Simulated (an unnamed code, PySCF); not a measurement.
C₇H₈, charge +1, doublet, geometry from GFN2-xTB (a state made from the parent by changing its charge; the spin is typed, not shown lowest). Base run: CASSCF(5,6)/STO-3G run with PySCF.

PySCF was given this input:
```python
from pyscf import gto, scf, mcscf
import numpy

mol = gto.M(
    atom='''
C     1.180360   -0.478103    0.633048
C     0.791827    0.811348    0.858665
C    -0.276648    1.141067   -0.157006
C    -1.323377    0.243707    0.460285
C    -0.934844   -1.045743    0.234668
C     0.366583   -0.993670   -0.530524
C     0.177411    0.290765   -1.356266
H     1.892980   -1.061838    1.189501
H     1.127685    1.478000    1.633900
H    -0.527976    2.183392   -0.307760
H    -2.180794    0.590129    1.010776
H    -1.415499   -1.949708    0.566377
H     0.701912   -1.898322   -1.021943
H    -0.588593    0.194160   -2.123277
H     1.102417    0.647963   -1.804790
''',
    basis='sto-3g',
    charge=1,
    spin=1,
    verbose=4,
)

mf = scf.ROHF(mol)
mf.kernel()
mc = mcscf.CASSCF(mf, 6, 5)
mc.fix_spin_(ss=0.75)
mc.kernel()
occ = numpy.linalg.eigvalsh(mc.fcisolver.make_rdm1(mc.ci, mc.ncas, mc.nelecas))[::-1]
ss = mc.fcisolver.spin_square(mc.ci, mc.ncas, mc.nelecas)[0]
print('natural occupations', occ.round(4), ' <S^2>', round(ss, 4))
```

Programs used: unnamed code, PySCF; a row that names a program was run with it.

The base run was repeated with changes; each row names its change, and settings that it needs were set with it.

```
change                                                ΔE vs base (kcal/mol)            natural occupations  <S^2> of the state
----------------------------------------------------  ---------------------  -----------------------------  ------------------
base                                                                  0.000  1.98 1.91 0.97 0.08 0.05 0.02                0.75
state_average = 2 states                                               2.71                              -                   -
active space = 7 electrons, 6 orbitals                                 8.16  1.99 1.99 1.91 0.98 0.08 0.05                0.75
conv_tol = 1e-5                                                       0.000  1.98 1.91 0.97 0.08 0.05 0.02                0.75
fix_spin_ = off                                                       0.000  1.98 1.91 0.97 0.08 0.05 0.02                0.75
active space = 3 electrons, 3 orbitals                                  [?]                            [?]                0.75
active space = 5 electrons, 5 orbitals                                  [?]                            [?]                0.75
active space = 9 electrons, 9 orbitals                                  [?]                            [?]                0.75
orbitals = fixed (CASCI)                                              20.91  2.00 1.94 0.98 0.05 0.03 0.00                0.75
code = unnamed; correction = SC-NEVPT2, all electrons                 -206.7                              -                   -
orbitals = fixed (CASCI); correction = SC-NEVPT2                     -206.7  2.00 1.94 0.98 0.05 0.03 0.00                0.75
```

Some entries are withheld; supply them.


- active space = 3 electrons, 3 orbitals, ΔE vs base (kcal/mol): 19.76
- active space = 3 electrons, 3 orbitals, natural occupations: 1.90 0.99 0.12
- active space = 5 electrons, 5 orbitals, ΔE vs base (kcal/mol): 11.72
- active space = 5 electrons, 5 orbitals, natural occupations: 1.99 1.91 0.97 0.07 0.05
- active space = 9 electrons, 9 orbitals, ΔE vs base (kcal/mol): -21.79
- active space = 9 electrons, 9 orbitals, natural occupations: 1.99 1.98 1.97 1.90 0.98 0.09 0.05 0.02 0.02

Active orbitals are taken around the Fermi level unless the row says otherwise; CASSCF can end in different local minima, and two programs can end on different orbitals. State-averaged rows give the lowest state.

Open shells are given as the SCF converged; they aren't shown to be the lowest states, and a large step between rows can be another state.
